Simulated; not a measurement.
Reaction (formal exchange of groups at a C–Br bond): `FC(F)(F)Br` + `CC(F)(F)F` → `FC(F)(F)CC(F)(F)F` + HBr

Program: an electronic-structure code. Geometries: PBE0-D4/def2-TZVP. ΔE: electronic, gas phase. CCSD(T)/CBS is the MP2 limit (def2-TZVPP, def2-QZVPP) plus CCSD(T) − MP2 in def2-TZVPP, frozen cores. Functionals use def2-TZVPP. For Br outer-core shells are correlated without core-valence functions, which leaves a few kJ/mol of doubt a bond. Scalar relativity is left out up to krypton.

`FC(F)(F)Br`:

Cartesian coordinates in Å:
```
F -0.555 -0.113 1.241
C 0.074 -0.020 0.083
F 0.720 -1.149 -0.143
F 0.951 0.965 0.154
Br -1.191 0.317 -1.336
```

`CC(F)(F)F`:

Cartesian coordinates in Å:
```
C 0.696 -0.360 -0.160
C -0.606 0.314 0.139
F -0.574 1.618 -0.170
F -1.618 -0.230 -0.553
F -0.925 0.225 1.439
H 1.487 0.111 0.421
H 0.915 -0.264 -1.222
H 0.625 -1.414 0.105
```

`FC(F)(F)CC(F)(F)F`:

Cartesian coordinates in Å:
```
F -0.668 -0.977 1.636
C -0.233 0.225 1.257
F -1.292 1.029 1.156
F 0.542 0.702 2.241
C 0.573 0.169 -0.022
C -0.160 -0.341 -1.242
F 0.678 -0.340 -2.287
F -0.601 -1.590 -1.085
F -1.204 0.423 -1.565
H 1.434 -0.477 0.150
H 0.931 1.176 -0.240
```

HBr:

Z-matrix (Å, degrees):
```
Br
H 1 1.420
```

CCSD(T)/CBS gives -0.37 eV.

Q: Another level gave -0.29 eV. Which?
A. PBE-QIDH/def2-TZVPP
B. PBE/def2-TZVPP
C. PBE0/def2-TZVPP
D. CCSD/def2-TZVPP

A: C. PBE0 -0.29, PBE-QIDH -0.36, CCSD/def2-TZVPP -0.42, PBE -0.20 eV.

Largest T1 diagnostic among the species: 0.012.

The D4 term adds −0.04 eV with B3LYP and −0.03 eV with PBE0; it sums over pairs of atoms, weighted by their polarisabilities, and B3LYP, whose exchange is more repulsive, gets the larger term. At CCSD(T), def2-SVP lies −0.22 eV from the extrapolated value and def2-TZVPP −0.04 eV.

B3LYP here is the variant with VWN-RPA as its local correlation; programs differ in this.

CCSD(T)/CBS has its own doubt, a few kJ/mol and more with outer-core shells, so smaller differences from it don't rank the levels.

Wall times of runs on species here (2 to 11 atoms): PBE0-D4/def2-TZVPP single point (4 runs), 0.5 to 7.5 s each on 2 to 4 threads, plus one NVIDIA H100 GPU for one of the runs; PBE0-D4/def2-TZVP vibrational analysis (4 runs), 3.5 s to 2.5 min each on 2 to 4 threads, plus one NVIDIA H100 GPU for one of the runs. They ran on AMD EPYC 7R13 or Arm Neoverse V2 (where recorded). Some hosts and some GPUs were shared, and the program was a development build.
